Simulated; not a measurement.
The numbers below are computed, except where a source is named.
Species: Ra6+. Configuration: [Hg] 6p2.

Level of theory: non-relativistic Kohn-Sham, exchange-only LDA, spin-unpolarised, spherical densities, point nucleus; relativity is left out, which matters for an element this heavy (a radial shooting solver on a logarithmic mesh with Libxc functionals).

Energy parts (Ry):
part                    energy
total              -46143.8648
kinetic             46143.8648
electron-nucleus  -109212.4929
Hartree             17693.8483
exchange             -769.0850

Orbitals (lengths in bohr, moments of r in powers of bohr; r(max) is where P^2 peaks):
orbital  occ.  eigenvalue (Ry)      <r>      <r^2>   r(max)       <r^4>
1s          2        -6729.972  0.01720  0.0003951  0.01142   3.929e-07
2s          2        -1158.713  0.07210   0.006089  0.06186  0.00006198
2p          6        -1119.537  0.06082   0.004475  0.04788  0.00003850
3s          2        -289.7816   0.1803    0.03699   0.1678    0.002027
3p          6        -270.7633   0.1711    0.03382   0.1573    0.001766
3d         10        -235.1288   0.1486    0.02571   0.1228    0.001141
4s          2        -73.56239   0.3884     0.1697   0.3683     0.04098
4p          6        -64.95352   0.3889     0.1713   0.3655     0.04267
4d         10        -48.92722   0.3875     0.1726   0.3539     0.04592
4f         14        -26.87355   0.3805     0.1701   0.3038     0.05232
5s          2        -18.74007   0.8190     0.7489   0.7715      0.7881
5p          6        -15.54806   0.8600     0.8294   0.8000      0.9847
5d         10        -10.06375   0.9762      1.081   0.8761       1.760
6s          2         -6.13598    1.742      3.362    1.642       15.55
6p          2         -5.16468    1.899      4.000    1.780       22.17

The highest occupied level is 6p at -70.269 eV. The density falls to 0.001 e/bohr^3 at r = 3.33 bohr. Summed over all electrons, <r^2> = 38.05 bohr^2, which gives a Langevin (diamagnetic) susceptibility term of -30.1 x 10^-6 cm^3/mol. The electron density at the nucleus is 4.904e+05 e/bohr^3.

Time and hardware: the calculation behind this took 0.67 s of wall time on one thread (processor not recorded).
